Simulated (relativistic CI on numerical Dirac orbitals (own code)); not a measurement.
Rg40+: what numerical and physical settings do to a radial Dirac CI calculation

Reference input:

```
atom Rg  Z=111  charge=40  electrons=71
nucleus A=282  rms_radius_fm=6.0522
hamiltonian dirac-coulomb  breit=on  qed=on  c_scale=1
orbitals kli  potential=per-configuration
slater_scale 1
correlation none
mixing on
grid step=0.0125 r_max=4.9
scf mixing=0.4 start=green max_iterations=150 tolerance=2e-08 node_fill=0.05
configurations
  [Xe] 4f14 5d3
  [Xe] 4f14 5d2 5f
end
```

Computed lowest total energy -45248.39992 Ha, first excitation 283697.3 cm⁻¹, 23 SCF steps. Runs with settings changed; * marks those that are bad on purpose (the QED terms keep the true α when c is scaled):

```
                                                               Changed        Outcome  Lowest level    ΔE (Ha)  First excitation (cm⁻¹)  SCF steps                                                                                               Message
Breit term off, node fill of the KLI weights 0.5, SCF tolerance 0.0001      converged    5d3 2D_3/2      -76.4                 289456.6         16                                                                                                      
                     grid step 0.04, QED terms off, speed of light × 2      converged    5d3 4F_3/2       4880                  52494.6         22                                                                                                      
          iteration limit 20, Breit term off, start potential previous      converged    5d3 2D_3/2      -76.5                 288386.1         19                                                                                                      
                                                        SCF mixing 0.2      converged    5d3 2D_3/2  -5.82e-11                 283697.3         26                                                                                                      
                                                      Slater scale 2 *      converged    5d3 4F_3/2    -0.0741                 260128.6         23                                                                                                      
                                        end of the grid at 0.39 bohr *  not converged                                                           31  SCF of 1s2 2s2 2p6 3s2 3p6 3d10 4s2 4p6 4d10 4f14 5s2 5p6 5d3 stopped: an orbital could not be found
```
